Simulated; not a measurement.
Saddle point of C3H11BS, closed shell (C₃H₉B ([CH3][B]([CH3])[CH3]) + H₂S → C₂H₇BS ([CH3][B]([CH3])[SH]) + CH₄; bonds formed: B1–S6, C2–H5; bonds broken: B1–C2, H5–S6), PBE0-D4/def2-TZVP structure:

```xyz
16
angstrom
B -0.0588 -0.1994 -0.0459
C -0.0832 1.5527 0.0509
C -1.4719 -0.7587 0.4152
C 1.2897 -0.7405 0.5879
H -0.0719 0.7159 -1.1253
S -0.0247 -0.5546 -2.1177
H -0.9606 2.0885 -0.3208
H -0.1422 1.5545 1.1421
H 0.8275 2.0861 -0.2317
H -1.6466 -0.5133 1.4691
H -1.5114 -1.8478 0.3247
H -2.3158 -0.3518 -0.1512
H 2.1906 -0.2770 0.1735
H 1.3016 -0.5515 1.6680
H 1.3808 -1.8215 0.4485
H 1.2970 -0.3816 -2.2873
```

Energies are electronic, without zero-point energy. Barriers and step energies count from the start structure reached by relaxing down the imaginary mode; all methods use the PBE0-D4 structures, on which another method's saddle can fall below an end. Computed with an electronic-structure code (basis: def2-TZVPP, with def2-QZVPP for the basis limit); correlated methods freeze the cores. B3LYP uses VWN-RPA correlation. Extrapolation: Hartree–Fock as exp(−7.88 √X), correlation as X^−2.97.

```json
{"method": "SPW92", "barrier (kJ/mol)": "35.3", "step energy (kJ/mol)": "-81.5"}
{"method": "PBE-D4", "barrier (kJ/mol)": "64.3", "step energy (kJ/mol)": "-92.5"}
{"method": "BLYP-D4", "barrier (kJ/mol)": "94.8", "step energy (kJ/mol)": "-91.3"}
{"method": "r2SCAN-D4", "barrier (kJ/mol)": "?", "step energy (kJ/mol)": "-93.0"}
{"method": "B97M-V", "barrier (kJ/mol)": "97.1", "step energy (kJ/mol)": "-95.1"}
{"method": "PBE0-D4", "barrier (kJ/mol)": "78.6", "step energy (kJ/mol)": "-91.5"}
{"method": "B3LYP-D4", "barrier (kJ/mol)": "104.6", "step energy (kJ/mol)": "-91.3"}
{"method": "r2SCAN0-D4", "barrier (kJ/mol)": "87.7", "step energy (kJ/mol)": "-92.0"}
{"method": "BHLYP-D4", "barrier (kJ/mol)": "125.0", "step energy (kJ/mol)": "-90.9"}
{"method": "CAM-B3LYP-D4", "barrier (kJ/mol)": "110.1", "step energy (kJ/mol)": "-89.9"}
{"method": "wB97X-V", "barrier (kJ/mol)": "103.4", "step energy (kJ/mol)": "-89.4"}
{"method": "wB97M-V", "barrier (kJ/mol)": "?", "step energy (kJ/mol)": "-86.7"}
{"method": "B2PLYP", "barrier (kJ/mol)": "104.2", "step energy (kJ/mol)": "-95.7"}
{"method": "PBE-QIDH", "barrier (kJ/mol)": "86.9", "step energy (kJ/mol)": "-92.4"}
{"method": "RPA on PBE", "barrier (kJ/mol)": "?", "step energy (kJ/mol)": "-87.7"}
{"method": "HF", "barrier (kJ/mol)": "182.1", "step energy (kJ/mol)": "-100.2"}
{"method": "MP2", "barrier (kJ/mol)": "84.4", "step energy (kJ/mol)": "-91.6"}
{"method": "CCSD", "barrier (kJ/mol)": "116.3", "step energy (kJ/mol)": "-88.7"}
{"method": "CCSD(T)", "barrier (kJ/mol)": "101.8", "step energy (kJ/mol)": "-89.1"}
```

(1) Fill in the withheld barriers. (Judge from chemistry; the value comes from the calculation.)

No T1 diagnostic of these runs exceeds 0.011.

Results:

(1) By the calculation: r2SCAN-D4 78.2; RPA on PBE 103.5; wB97M-V 102.1 kJ/mol. Each is the energy of the saddle less that of the start structure, by the same method.

For comparison, the barrier by CCSD(T) at an estimated basis limit (MP2 extrapolated from triple and quadruple zeta, plus CCSD(T) − MP2 in triple zeta) is 98.1 kJ/mol.

Labels in which every atom is bracketed show which atoms are joined, not bond orders.

For scale, one of the runs: CCSD(T)/def2-TZVPP, 320 basis functions, launched by `dft run in.yaml --threads 8 --pin off --events-out ev --progress --plain --max-ram 19148MiB`. The run took 3.6 min on 8 CPU threads of an Arm Neoverse V2 (shared host), with 13 GiB of host memory at its peak.
